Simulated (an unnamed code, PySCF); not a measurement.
Complex: AsH3 (SMILES [AsH3]) (first 4 atoms) with H4OSi (SMILES O[SiH3]); geometry from B3LYP-D3(BJ)/def2-TZVP, rigid monomers moved along the line of their centres of mass till As1···H7 is 2.99 Å.
(charge 0, multiplicity 1):
| atom | x (Å) | y (Å) | z (Å) |
|---|---|---|---|
| As | -0.3709 | -0.1267 | -0.2445 |
| H | -1.8275 | -0.1872 | -0.6745 |
| H | 0.1498 | -0.5095 | -1.6204 |
| H | -0.2570 | 1.3649 | -0.5151 |
| O | 0.8469 | -1.3681 | 3.2918 |
| Si | 0.7240 | -0.1095 | 4.3485 |
| H | 0.5879 | -1.2001 | 2.3763 |
| H | 1.6089 | 1.0220 | 3.9699 |
| H | 1.1290 | -0.6330 | 5.6688 |
| H | -0.6643 | 0.4144 | 4.4248 |

Quantity: the interaction energy.

Interaction energies are E(AB) − E(A) − E(B) at the monomers' geometry in the complex; basis-set methods are counterpoise corrected.

Correlated levels freeze the cores. Filled d and f shells under p-block atoms count as core. CBS(a, b) extrapolates the correlation energy as X⁻³ and adds the Hartree–Fock energy of set b.

Codes used: the unnamed code with Gaussian orbitals; PySCF for the dispersion terms. Values without a source in brackets are computed.

Costs are ratios of core time to PBE/def2-TZVPPD (roughly 9 s), for whole runs (searches for the state included, and forces where a run took them) on one shared machine, so rough; each difference counts from -2.51 kcal/mol (MP2/CBS(def2-SVPD, def2-TZVPPD) + ΔCCSD(T)/def2-SVPD, a level with limits of its own).

```tsv
level	basis functions	cost
MP2/def2-TZVPPD	261	×0.8
PBE/def2-TZVPPD	261	×1
PBE-D3(BJ)/def2-TZVPPD	261	×1
PBE0/def2-TZVPPD	261	×1
PBE0-D3(BJ)/def2-TZVPPD	261	×1
B3LYP/def2-TZVPPD	261	×1
B3LYP-D3(BJ)/def2-TZVPPD	261	×1
r2SCAN/def2-TZVPPD	261	×2
r2SCAN-D3(BJ)/def2-TZVPPD	261	×2
wB97X-V/def2-TZVPPD	261	×3
wB97M-V/def2-TZVPPD	261	×4
CCSD(T)/def2-SVPD	141	×5
```

Each difference (kcal/mol): MP2/def2-TZVPPD -0.03; PBE/def2-TZVPPD 0.11; PBE-D3(BJ)/def2-TZVPPD -0.65; PBE0/def2-TZVPPD 0.22; PBE0-D3(BJ)/def2-TZVPPD -0.58; B3LYP/def2-TZVPPD 0.78; B3LYP-D3(BJ)/def2-TZVPPD -0.51; r2SCAN/def2-TZVPPD 0.17; r2SCAN-D3(BJ)/def2-TZVPPD -0.20; wB97X-V/def2-TZVPPD -0.21; wB97M-V/def2-TZVPPD -0.08; CCSD(T)/def2-SVPD 0.13.
